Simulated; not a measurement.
Neutral seaborgium, configuration [Rn] 5f14 6d5 7s1 (not the ground configuration). Calculated with a radial shooting solver on a logarithmic mesh with Libxc functionals: Dirac Kohn-Sham, PBE, spin-unpolarised, spherical densities, finite nucleus; open shells are shared between the two j in proportion to 2j + 1; Fermi nuclear charge, rms radius 5.97 fm (estimated from 0.836 A^(1/3) + 0.57 fm).

Spin-orbit splittings of the eigenvalues, e(l+1/2) - e(l-1/2), with zeta = 2 splitting/(2l+1) and mean radii in bohr:

shell  occ.  splitting (eV)  zeta (eV)  <r> j=l-1/2  <r> j=l+1/2
2p        6            7971       5314      0.03523      0.04757
3p        6            1903       1268       0.1093       0.1313
3d       10           346.9      138.7       0.1122       0.1184
4p        6           529.8      353.2       0.2488       0.2898
4d       10               ?          ?       0.2820       0.2933
4f       14           25.91      7.403       0.2738       0.2791
5p        6           144.3      96.23       0.5181       0.6018
5d       10           20.98      8.392       0.6469       0.6740
5f       14           3.696      1.056       0.8537       0.8782
6p        6           24.91      16.61        1.185        1.451
6d        5           1.298     0.5191        2.294        2.564

Estimate the 4d splitting.

Answer. 90.30 eV (zeta = 36.12 eV).

Time and hardware: the run behind this needed 0.24 s of wall time on one thread (processor not recorded).
